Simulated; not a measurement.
Program: an electronic-structure code. Geometries: PBE0-D4/def2-TZVP. ΔE: electronic, gas phase. CCSD(T)/CBS adds triple-zeta CCSD(T) − MP2 to the extrapolated MP2 energy (def2 sets, frozen cores). Functionals use def2-TZVPP. def2 core potentials past Kr. For Sn outer-core shells are correlated without core-valence functions, which leaves a few kJ/mol of doubt a bond. One conformer a species, not always the lowest.

Consider the formal exchange of groups at a C–Sn bond: `[OH][SnH]([F])[CH2]Cl` + `CBC` → `CB(C)CCl` + `[OH][SnH2][F]`.

`[OH][SnH]([F])[CH2]Cl`:

Z-matrix (Å, degrees):
```
Sn
F 1 1.923
C 1 2.149 2 102.9
O 1 1.943 2 106.9 3 -115.3
H 1 1.695 2 106.4 3 129.6
Cl 3 1.778 1 109.7 2 -93.8
H 3 1.089 1 109.1 2 24.5
H 3 1.088 1 112.0 2 146.1
H 4 0.962 1 112.0 2 82.6
```

`CBC`:

Z-matrix (Å, degrees):
```
C
B 1 1.558
H 1 1.093 2 113.7
H 1 1.102 2 105.5 3 114.6
H 1 1.092 2 115.1 3 -128.0
C 2 1.557 1 123.5 3 143.0
H 2 1.204 1 118.3 3 -36.9
H 6 1.102 2 105.4 1 -101.6
H 6 1.093 2 113.8 1 143.8
H 6 1.093 2 115.0 1 15.7
```

`CB(C)CCl`:

Cartesian coordinates in Å:
```
C -0.740 0.610 -1.254
B 0.002 0.046 0.001
C -0.339 0.502 1.458
C 1.184 -0.982 -0.214
Cl 0.166 -2.472 -0.126
H -0.214 1.534 -1.541
H -1.778 0.893 -1.069
H -0.696 -0.049 -2.124
H 0.270 1.396 1.658
H -0.066 -0.230 2.221
H -1.380 0.801 1.600
H 1.925 -1.062 0.580
H 1.667 -0.989 -1.190
```

`[OH][SnH2][F]`:

Cartesian coordinates in Å:
```
O -1.089 1.047 -0.131
Sn 0.114 -0.467 0.112
F 1.439 -0.288 -1.269
H -0.663 1.903 -0.038
H 0.997 -0.347 1.560
H -0.798 -1.848 -0.234
```

| level | ΔE (eV) |
| --- | --- |
| r2SCAN | -0.33 |
| SCS-MP2/def2-TZVPP | -0.29 |
| HF/def2-QZVPP | -0.33 |
| MP2/def2-QZVPP | -0.26 |

What does CCSD(T)/CBS give? (Estimate.)

The calculation gave: -0.26 eV. The listed levels differ from it by -0.07, -0.03, -0.07, 0.00 eV.

Largest T1 diagnostic among the species: 0.014.

CCSD(T)/CBS has its own doubt, a few kJ/mol and more with outer-core shells, so smaller differences from it don't rank the levels.

Wall-clock times of runs on species here (6 to 13 atoms): PBE0-D4/def2-TZVPP single point (4 runs), 1.6 to 3.4 s each on 2 to 4 threads; MP2/def2-QZVPP single point (4 runs), 8 to 26 s each on 2 to 4 threads; CCSD(T)/def2-TZVPP single point (4 runs), 4.6 s to 4.4 min each on 2 to 4 threads, plus one NVIDIA H100 GPU for one of the runs; PBE0-D4/def2-TZVP vibrational analysis (3 runs), 45 s to 2.9 min each on 2 to 4 threads. They ran on various AMD EPYC, Arm Neoverse and Intel Xeon processors (where recorded). Some hosts and some GPUs were shared with other jobs. The program was a development build.
